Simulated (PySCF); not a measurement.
Spinor energies of Fm(88+) (fermium, charge +88)

Start: [Ne] 3s2. Calculated with PySCF 2.14 in an even-tempered Gaussian basis (16 s from 14 bohr⁻², ratio 2.6; 15 p from 18 bohr⁻², ratio 2.6; 6 d from 19 bohr⁻², ratio 2.8; 4 f from 250 bohr⁻², ratio 2.8): generalised Hartree-Fock with the X2C-1e Hamiltonian and a Gaussian nucleus; spin-orbit coupling (SO) screened by Boettger's factors.

```csv
spinor shell,electrons,"ε, screened SO (eV)",weight of nominal j (screened SO),"rms radius, screened SO (bohr)"
1s1/2,2,-152222.3,1.000,0.0133
2s1/2,2,-36686.9,1.000,0.0535
2p1/2,2,-35862.6,1.000,0.0444
2p3/2,4,-29874.5,1.000,0.0546
3s1/2,2,-14860.1,1.000,0.130
```

```csv
quantity,screened SO
E (hartree),-23243.83405
M_J,0
⟨J²⟩,0.000
⟨L²⟩,0.147
⟨S²⟩,0.147
```

Breit and QED terms are absent; they matter most for the inner s and p1/2 levels.

Densities and radii are taken from the X2C orbitals without a picture-change correction, which distorts them close to the nucleus.
